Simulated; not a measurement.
Someone proposes this structure and relaxes it. Si(Me)2Cl2 (intended: SMILES C[Si](C)(Cl)Cl), torsions set: C1-Si2-C3-H9 = 60 deg, H6-C1-Si2-C3 = 60 deg.

```xyz
11

C      1.4697    -0.5729    -0.3966
Si     0.0468     0.6589    -0.1237
C     -1.5239    -0.1831     0.5391
Cl     0.6430     2.0822     1.2012
Cl    -0.3857     1.5701    -1.8894
H      1.1946    -1.3407    -1.1136
H      2.3559    -0.0717    -0.7781
H      1.7467    -1.0668     0.5294
H     -1.3380    -0.6701     1.4929
H     -2.3242     0.5353     0.6889
H     -1.8849    -0.9412    -0.1500
```
Charge 0, spin multiplicity 1.

Calculation: PBE0/def2-TZVP, restricted.

After 6 energy evaluations the energy has fallen by 1.57 kcal/mol and the intended bonds are there. The end point (C2v): minimum. The set torsions now read 60, 60°.

Final geometry:
Distances (Å): C1–Si2 1.852, C1–H6 1.093, C1–H7 1.091, C1–H8 1.093, Si2–C3 1.852, Si2–Cl4 2.059, Si2–Cl5 2.059, C3–H9 1.093, C3–H10 1.091, C3–H11 1.093; angles (°): Si2–C1–H6 110.3, Si2–C1–H7 110.5, Si2–C1–H8 110.3, H6–C1–H7 108.5, H6–C1–H8 108.7, H7–C1–H8 108.5, C1–Si2–C3 114.5, C1–Si2–Cl4 108.6, C1–Si2–Cl5 108.6, C3–Si2–Cl4 108.6, C3–Si2–Cl5 108.6, Cl4–Si2–Cl5 107.7, Si2–C3–H9 110.3, Si2–C3–H10 110.5, Si2–C3–H11 110.3, H9–C3–H10 108.5, H9–C3–H11 108.7, H10–C3–H11 108.5.

Bonds are judged by distance (1.2 times the sum of covalent radii, 1.32 for bridging hydrogen, 1.5 where pieces are held stiffly; atoms across a flat four-ring of two O, N, S or halogen bridges, and doubly bridged s-block atoms, are not joined).

The first relaxation and Hessian took very roughly 12 core-minutes.
